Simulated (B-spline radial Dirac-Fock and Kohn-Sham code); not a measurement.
Method: Dirac-Fock energy differences between relaxed states, corrected for Breit and QED terms. Computed with a radial B-spline solver. Free atoms and ions in their tabulated ground configurations, energies from the vacuum level.

Problem. Order these levels by binding energy, lowest first.
A. Rb⁵⁺ 2p3/2
B. Fm³⁺ 4d3/2
C. Og 4p3/2
D. Au⁴⁺ 3d5/2
E. Nb⁴⁺ 2s
F. Al⁷⁺ 1s

Solution. B (1109.1 eV), F (1822.6 eV), A (1887.7 eV), D (2271.1 eV), C (2474.5 eV), E (2761.5 eV).
